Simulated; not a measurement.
One composition, many first guesses: Hf(OH)4, drawn as [OH][Hf]([OH])([OH])[OH]. Multiplicity 1 throughout.

Atoms are numbered as in this geometry, which each start damages in one way:

```xyz
9

Hf     0.0225    -0.2259    -0.0449
O      1.5181    -0.4017    -1.1544
H      2.1363     0.3366    -1.1085
O      0.4704    -0.0003     1.7548
H      0.3403     0.9211     2.0117
O     -0.6632     1.4329    -0.5763
H     -1.0222     1.4009    -1.4711
O     -1.2998    -1.5455    -0.1387
H     -1.5025    -1.9182     0.7273
```
Charge 0, spin multiplicity 1.

Calculation: PBE/def2-TZVP with def2 ECPs, restricted as run.

```csv
,start,first stationary point,final structure,point group,ΔE (kcal/mol)
A,all coordinates scaled by 0.88,minimum,"bonded as drawn (bonds: 4 Hf–O, 4 H–O); against B: another conformation, H–O–Hf–O torsions 2/3/19/45/74/99° against 9/111°",C1,0.1
B,"every atom displaced at random, sigma 0.40 A",minimum,"bonded as drawn (bonds: 4 Hf–O, 4 H–O)",S4,0.0
C,all coordinates scaled by 1.25,minimum,"bonded as drawn (bonds: 4 Hf–O, 4 H–O); against B: another conformation, H–O–Hf–O torsions 2/19/45/74/99° against 9/111°",C1,0.1
```

ΔE is the electronic energy of the final structure above the lowest one found. Bonds are judged by distance (1.2 times the sum of covalent radii, 1.32 for bridging hydrogen, 1.5 where pieces are held stiffly; atoms across a flat four-ring of two O, N, S or halogen bridges, and doubly bridged s-block atoms, are not joined). In the force-field geometry above, the hydroxyl hydrogens lie close enough to Hf to pass this test, but they are not bonded to it. Only some of the H–O–Hf–O torsions are listed. A few starts can't show that the lowest structure is among them.
Spin–orbit coupling is left out, which matters for heavy atoms.
